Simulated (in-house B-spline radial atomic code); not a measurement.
**Br V (Br4+): [Ar] 3d10 4s2 4p1**

Level of theory: Dirac-Kohn-Sham LC-wPBE, spherical fractional occupations, Fermi nucleus of rms radius 4.1629 fm; calculated with a B-spline radial code for spherical atoms.

Effective charges: Z_r = [3n² - l(l+1)]/(2<r>) from the radius, Z_e = n√(-2ε) from the energy, and Slater's rules. Values are occupation-weighted means over j. An effective charge above Z reflects the relativistic contraction of the inner shells.

| shell | electrons | ε (eV) | <r> (bohr) | Z_r | Z_e | Slater |
| --- | --- | --- | --- | --- | --- | --- |
| 1s | 2 | -13375 | 0.04274 | 35.09 | 31.35 | 34.70 |
| 2s | 2 | -1793.2 | 0.1892 | 31.71 | 22.96 | 30.85 |
| 2p | 6 | -1589 | 0.1653 | 30.25 | 21.61 | 30.85 |
| 3s | 2 | -298.43 | 0.5505 | 24.52 | 14.05 | 23.75 |
| 3p | 6 | -233.78 | 0.5631 | 22.20 | 12.44 | 23.75 |
| 3d | 10 | -126.46 | 0.5854 | 17.94 | 9.15 | 13.85 |
| 4s | 2 | -72.28 | 1.505 | 15.94 | 9.22 | 9.00 |
| 4p | 1 | -49.495 | 1.708 | 13.47 | 7.63 | 9.00 |

The least bound orbital is 4p3/2 at -49.23 eV, and it is also the most diffuse (<r> = 1.716 bohr).

Spin-orbit splittings of the orbital energies (j = l + 1/2 above j = l - 1/2 when positive): 2p 47.51 eV, 3p 6.848 eV, 3d 1.095 eV, 4p 0.8052 eV.

For the 1s electron the small component carries 1.61 % of the norm, the zero-frequency Breit interaction raises the level by 21.56 eV, self-energy by 11.39 eV, and vacuum polarisation lowers it by 1.163 eV.

The density falls to 0.001 bohr⁻³ at 3.056 bohr; Σ<r²> = 15.871 bohr² gives, by the non-relativistic formula and without the paramagnetism of open shells, a Langevin diamagnetic susceptibility of -12.57×10⁻⁶ cm³/mol.

Caution: exact exchange at fractional occupations of open shells leaves self-interaction of up to several eV.

Time and hardware: the calculation behind this took 2.7 s (wall time) on one thread (processor not recorded).
